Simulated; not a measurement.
Cm2+, configuration [Rn] 5f8 (the NIST ground configuration).

All-electron calculation, scalar-relativistic Kohn-Sham, PBEsol, spin-polarised, spherical densities, point nucleus; open shells are filled with parallel spins first (spin-orbit coupling, left out, can overturn this in heavy ions); hard spherical wall at 12 bohr. Program: a radial shooting solver on a logarithmic mesh with Libxc functionals.

Energy parts (hartree):
part                       energy
total                 -31217.8672
kinetic                37501.5850
electron-nucleus      -79717.9229
Hartree                11501.3106
exchange-correlation    -502.8399

Orbitals (lengths in bohr, moments of r in powers of bohr; r(max) is where P^2 peaks):
| orbital | occ. | eigenvalue (hartree) | r(max) | <r> | <r^2> |
|---|---|---|---|---|---|
| 1s up | 1 | -4738.960 | 0.007489 | 0.01278 | 0.0002309 |
| 1s down | 1 | -4738.960 | 0.007489 | 0.01278 | 0.0002309 |
| 2s up | 1 | -901.1346 | 0.04512 | 0.05364 | 0.003432 |
| 2s down | 1 | -901.1337 | 0.04512 | 0.05364 | 0.003432 |
| 2p up | 3 | -736.0934 | 0.03910 | 0.05065 | 0.003149 |
| 2p down | 3 | -736.0925 | 0.03910 | 0.05065 | 0.003149 |
| 3s up | 1 | -230.9516 | 0.1281 | 0.1386 | 0.02201 |
| 3s down | 1 | -230.9273 | 0.1281 | 0.1385 | 0.02200 |
| 3p up | 3 | -185.6490 | 0.1321 | 0.1439 | 0.02405 |
| 3p down | 3 | -185.6234 | 0.1321 | 0.1439 | 0.02405 |
| 3d up | 5 | -149.1318 | 0.1082 | 0.1312 | 0.02010 |
| 3d down | 5 | -149.1115 | 0.1082 | 0.1312 | 0.02010 |
| 4s up | 1 | -60.62615 | 0.2847 | 0.2987 | 0.1006 |
| 4s down | 1 | -60.60960 | 0.2847 | 0.2987 | 0.1006 |
| 4p up | 3 | -45.86732 | 0.3066 | 0.3239 | 0.1190 |
| 4p down | 3 | -45.85301 | 0.3066 | 0.3239 | 0.1190 |
| 4d up | 5 | -31.98574 | 0.3092 | 0.3352 | 0.1292 |
| 4d down | 5 | -31.96990 | 0.3093 | 0.3352 | 0.1291 |
| 4f up | 7 | -17.59482 | 0.2662 | 0.3276 | 0.1251 |
| 4f down | 7 | -17.57066 | 0.2663 | 0.3275 | 0.1250 |
| 5s up | 1 | -14.09576 | 0.5850 | 0.6135 | 0.4206 |
| 5s down | 1 | -14.01801 | 0.5842 | 0.6122 | 0.4188 |
| 5p up | 3 | -9.44669 | 0.6530 | 0.6938 | 0.5401 |
| 5p down | 3 | -9.34628 | 0.6518 | 0.6919 | 0.5373 |
| 5d up | 5 | -4.81949 | 0.7329 | 0.8078 | 0.7409 |
| 5d down | 5 | -4.69894 | 0.7308 | 0.8056 | 0.7374 |
| 5f up | 7 | -0.66458 | 0.9274 | 1.254 | 1.939 |
| 5f down | 1 | -0.54638 | 0.9263 | 1.304 | 2.144 |
| 6s up | 1 | -2.49312 | 1.235 | 1.351 | 2.040 |
| 6s down | 1 | -2.37636 | 1.240 | 1.363 | 2.078 |
| 6p up | 3 | -1.40127 | 1.493 | 1.688 | 3.207 |
| 6p down | 3 | -1.31455 | 1.509 | 1.719 | 3.327 |
| 6d up | 0 | -0.49734 | 2.168 | 2.663 | 8.173 |
| 6d down | 0 | -0.45793 | 2.245 | 2.784 | 8.945 |
| 7s up | 0 | -0.55508 | 3.007 | 3.351 | 12.52 |
| 7s down | 0 | -0.53033 | 3.078 | 3.426 | 13.09 |
| 7p up | 0 | -0.36102 | 3.969 | 4.370 | 21.25 |
| 7p down | 0 | -0.34486 | 4.054 | 4.474 | 22.29 |

The highest occupied level is 5f down at -14.868 eV. The configuration is held as typed, so some empty levels lie below it. The pressure on the wall is 2.92e-07 GPa. The density falls to 0.001 e/bohr^3 at r = 3.64 bohr. Summed over all electrons, <r^2> = 55.27 bohr^2, which gives a Langevin (diamagnetic) susceptibility term of -43.8 x 10^-6 cm^3/mol. Spin moment in Bohr magnetons: 6.

Time and hardware: the run behind this took 0.39 s (wall time) on one thread (processor not recorded).
